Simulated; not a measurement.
Family: H-ended zinc-blende III-V and SiC nanodots of 14 atoms. Gas-phase values, no solvent. Each species was relaxed from one start; no search for lower structures was made at this level. In the def2 sets, heavy atoms carry core potentials.

All values below come from PBE-D3(BJ)/def2-SVP.

A: BN
B: GaN (Ga7N7H20 nanodot)
C: AlAs
D: InN (In7N7H20 nanodot)
E: AlP (Al7P7H20 nanodot)
F: InP (In7P7H20 nanodot)

Which member has the highest LUMO?

A (-1.15 eV); next is B (-1.32 eV).
